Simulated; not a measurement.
Results of a calculation; reference values are marked as such.
Er4+, 64 electrons, occupied as [Kr] 4d10 4f10 5s2 5p4 6s2 (not the ground configuration). Level of theory: scalar-relativistic Kohn-Sham, PBEsol, spin-unpolarised, spherical densities, finite nucleus; Fermi nuclear charge, rms radius 5.2516 fm (a radial shooting solver on a logarithmic mesh with Libxc functionals).

Unscreened Slater integrals over Kohn-Sham orbitals (hartree).

| integral | value |
|---|---|
| F0(6s,6s) | 0.34776 |
| F0(6s,4f) | 0.45145 |
| G3(6s,4f) | 0.020852 |
| F0(6s,5p) | 0.41926 |
| G1(6s,5p) | 0.040168 |
| F0(6s,5s) | 0.42742 |
| G0(6s,5s) | 0.024156 |
| F0(4f,4f) | 1.2936 |
| F2(4f,4f) | 0.62024 |
| F4(4f,4f) | 0.39013 |
| F6(4f,4f) | 0.28093 |
| F0(4f,5p) | 0.80709 |
| F2(4f,5p) | 0.27588 |
| G2(4f,5p) | 0.13157 |
| G4(4f,5p) | 0.10503 |
| F0(4f,5s) | 0.89216 |
| G3(4f,5s) | 0.15559 |
| F0(5p,5p) | 0.67052 |
| F2(5p,5p) | 0.36433 |
| F0(5p,5s) | 0.71033 |
| G1(5p,5s) | 0.47931 |
| F0(5s,5s) | 0.76088 |

Derived for the open shells (J is the average intra-shell exchange parameter used in DFT+U). 4f: F4/F2 = 0.629, F6/F2 = 0.453, J = (286 F2 + 195 F4 + 250 F6)/6435 = 0.05030 hartree. 5p: J = F2/5 = 0.07287 hartree.

Run time: the calculation behind this took 0.15 s on one thread (processor not recorded).
